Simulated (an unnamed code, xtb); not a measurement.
**Isomers of C4H7NSi in order of energy**

3 gas-phase structures of C4H7NSi, from a drawn sample of its isomers (lower ones may exist). Each was relaxed with GFN2-xTB:

A. `C=C1CC=N[SiH2]1`, a singlet
B. `C=C1C=N[SiH2]C1`, a singlet
C. `CC1=CC=N[SiH2]1`, a singlet

Question: Make a reasoned guess at their ranking by r2SCAN-D4/def2-SVP//GFN2-xTB single-point energy.

Answer: Calculated order at r2SCAN-D4/def2-SVP//GFN2-xTB: B (0.0), C (2.1), A (6.5) kcal/mol.

Energies above the lowest of each column, in kcal/mol; the last columns are at r2SCAN-D4/def2-SVP geometries (a dash: not run or not comparable):

```tsv
structure	GFN2-xTB	HF/STO-3G	r2SCAN-D4/def2-SVP//GFN2-xTB	r2SCAN-D4/def2-SVP	CCSD(T)/def2-SVP + ΔMP2/def2-TZVPP
B	0.0	0.0	0.0	0.0	0.0
C	0.3	1.6	2.1	1.0	1.6
A	4.0	3.7	6.5	6.5	–
```

Every level run on B puts it lowest or level with the lowest. Some further structures that were screened fall inside this span and aren't listed. Flexible structures stand in one conformer each, not always the lowest. Frequencies (GFN2-xTB) were run for B, C alone. ΔMP2 is the change of the MP2 energy from the smaller to the larger basis.

Programs: unnamed code, xtb 6.7.1.

Wall times with 13 atoms in the input: unnamed code (13 runs), 0.35 to 23 s each. They ran on 2 threads of Intel Xeon at 2.7 GHz. The hosts were shared with other jobs. The unnamed code was a development build.
